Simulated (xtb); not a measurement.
xtb input (GFN2-xTB):

```bash
xtb mol.xyz --gfn 2 --ohess tight --chrg 0 --uhf 0
```
mol.xyz:
```
6

N      0.32042763     0.30958998     0.27133246
H      0.88546469     0.91020045     0.89997758
H      0.91223177    -0.30843823    -0.29004937
H     -0.31912803     0.90048855    -0.32744474
H     -0.28383339    -0.27560639     0.87320651
Na    -1.40092417    -1.41576177    -1.41064709
```

Output:

```
           -------------------------------------------------
          |                Calculation Setup                |
           -------------------------------------------------

molecular fragmentation (1/2 indicates fragments):
111112
# atoms in fragment 1/2:     5     1
 fragment masses (1/2) :       18.04       22.99
CMA distance (Bohr)    :   5.594
constraining FC (au)   :  0.0500

           -------------------------------------------------
          |                 G F N 2 - x T B                 |
           -------------------------------------------------

        Reference                      10.1021/acs.jctc.8b01176
      * Hamiltonian:
        H0-scaling (s, p, d)           1.850000    2.230000    2.230000
        zeta-weighting                 0.500000
      * Dispersion:
        s8                             2.700000
        a1                             0.520000
        a2                             5.000000
        s9                             5.000000
      * Repulsion:
        kExp                           1.500000    1.000000
        rExp                           1.000000
      * Coulomb:
        alpha                          2.000000
        third order                    shell-resolved
        anisotropic                    true
        a3                             3.000000
        a5                             4.000000
        cn-shift                       1.200000
        cn-exp                         4.000000
        max-rad                        5.000000

          ...................................................
          :                      SETUP                      :
          :.................................................:
          :  # basis functions                  12          :
          :  # atomic orbitals                  12          :
          :  # shells                            8          :
          :  # electrons                        10          :
          :  max. iterations                   250          :
          :  Hamiltonian                  GFN2-xTB          :
          :  restarted?                      false          :
          :  GBSA solvation                  false          :
          :  PC potential                    false          :
          :  electronic temp.          300.0000000     K    :
          :  accuracy                    1.0000000          :
          :  -> integral cutoff          0.2500000E+02      :
          :  -> integral neglect         0.1000000E-07      :
          :  -> SCF convergence          0.1000000E-05 Eh   :
          :  -> wf. convergence          0.1000000E-03 e    :
          :  Broyden damping             0.4000000          :
          :  net charge                          0          :
          :  unpaired electrons                  0          :
          ...................................................

[...]
  moments of inertia/u·Å² :        0.2681493E+01   0.2782826E+03   0.2782890E+03
rotational constants/cm⁻¹ :        0.6286660E+01   0.6057740E-01   0.6057600E-01

 * 4 selected distances

     #   Z          #   Z                                           value/Å
     1   7 N        2   1 H                                       1.0131043
     1   7 N        3   1 H                                       1.0129183 (min)
     1   7 N        5   1 H                                       1.0136805
     4   1 H        6  11 Na                                      1.5738109 (max)

 * 2 distinct bonds (by element types)

   Z      Z             #   av. dist./Å        max./Å        min./Å
   1 H    7 N           3     1.0132344     1.0136805     1.0129183
   1 H   11 Na          1     1.5738109     1.5738109     1.5738109

           -------------------------------------------------
          |               Frequency Printout                |
           -------------------------------------------------
 projected vibrational frequencies (cm⁻¹)
eigval :       -0.00    -0.00    -0.00    -0.00     0.00     0.00
eigval :      -38.69   100.76   109.64   122.96   131.12  1196.78
eigval :     1327.29  1593.95  1594.86  3422.92  3467.85  3473.24
 reduced masses (amu)
   1: 20.52   2: 15.82   3: 11.10   4: 13.39   5: 17.06   6:  6.41   7: 16.02   8:  1.68
   9:  2.05  10:  2.73  11:  2.36  12:  3.08  13:  1.93  14:  1.82  15:  1.82  16:  1.24
  17:  2.02  18:  2.03
 IR intensities (km·mol⁻¹)
   1:  3.83   2:  4.83   3:  2.96   4:  3.00   5:  0.53   6:  5.99   7:  0.08   8:108.36
   9:382.67  10:645.57  11:371.25  12:224.16  13:364.82  14: 29.06  15: 29.22  16:  0.20
  17:  4.17  18:  4.18
 Raman intensities (Ä⁴*amu⁻¹)
   1:  0.00   2:  0.00   3:  0.00   4:  0.00   5:  0.00   6:  0.00   7:  0.00   8:  0.00
   9:  0.00  10:  0.00  11:  0.00  12:  0.00  13:  0.00  14:  0.00  15:  0.00  16:  0.00
  17:  0.00  18:  0.00
 output can be read by thermo (or use thermo option).
 writing <g98.out> molden fake output.
 recommended (thermochemical) frequency scaling factor: 1.0
           -------------------------------------------------
          |             Thermodynamic Functions             |
           -------------------------------------------------

c1  symmetry found (for desy threshold:  0.10E+00) used in thermo

          ...................................................
          :                      SETUP                      :
          :.................................................:
          :  # frequencies                          11      :
          :  # imaginary freq.                       1      :
          :  linear?                             false      :
          :  only rotor calc.                    false      :
          :  symmetry                               c1      :
          :  rotational number                       1      :
Note: The following floating-point exceptions are signalling: IEEE_UNDERFLOW_FLAG IEEE_DENORMAL
normal termination of xtb
          :  scaling factor                  1.0000000      :
          :  rotor cutoff                   50.0000000 cm⁻¹ :
          :  imag. cutoff                  -20.0000000 cm⁻¹ :
          :.................................................:

    mode    ω/cm⁻¹     T·S(HO)/kcal·mol⁻¹    T·S(FR)/kcal·mol⁻¹   T·S(vib)
   ------------------------------------------------------------------------
       1    100.76    -1.02548 ( 94.28%)    -0.84869 (  5.72%)    -1.01537
       2    109.64    -0.97654 ( 95.85%)    -0.82371 (  4.15%)    -0.97020
       3    122.96    -0.91033 ( 97.34%)    -0.78975 (  2.66%)    -0.90712
       4    131.12    -0.87343 ( 97.93%)    -0.77074 (  2.07%)    -0.87131
   ------------------------------------------------------------------------

   temp. (K)  partition function   enthalpy   heat capacity  entropy
                                   cal/mol     cal/K/mol   cal/K/mol   J/K/mol
 298.15  VIB   30.3                 1789.368      8.054     12.707
         ROT  0.348E+05              888.752      2.981     23.763
         INT  0.105E+07             2678.121     11.035     36.470
         TR   0.254E+27             1481.254      4.968     37.046
         TOT                        4159.3745    16.0029    73.5155   307.5889

       T/K    H(0)-H(T)+PV         H(T)/Eh          T*S/Eh         G(T)/Eh
   ------------------------------------------------------------------------
    298.15    0.662839E-02    0.443124E-01    0.349296E-01    0.938283E-02
   ------------------------------------------------------------------------

         :::::::::::::::::::::::::::::::::::::::::::::::::::::
         ::                  THERMODYNAMIC                  ::
         :::::::::::::::::::::::::::::::::::::::::::::::::::::
         :: total free energy          -5.148151070083 Eh   ::
         ::.................................................::
         :: total energy               -5.157533904814 Eh   ::
         :: zero point energy           0.037684046689 Eh   ::
         :: G(RRHO) w/o ZPVE           -0.028301211958 Eh   ::
         :: G(RRHO) contrib.            0.009382834730 Eh   ::
         :::::::::::::::::::::::::::::::::::::::::::::::::::::
imag cut-off (cm-1) :    5.00
 found            1  significant imaginary frequency
 writing imag mode distorted coords to xtbhess.xyz
 for further optimization.

optimized geometry written to: xtbopt.xyz

           -------------------------------------------------
          | TOTAL ENERGY               -5.157533904814 Eh   |
          | TOTAL ENTHALPY             -5.113221472955 Eh   |
          | TOTAL FREE ENERGY          -5.148151070083 Eh   |
          | GRADIENT NORM               0.001344124198 Eh/α |
          | HOMO-LUMO GAP               4.040838766807 eV   |
           -------------------------------------------------

------------------------------------------------------------------------
------------------------------------------------------------------------
 total:
 SCF:
 ANC optimizer:
 analytical hessian:
```
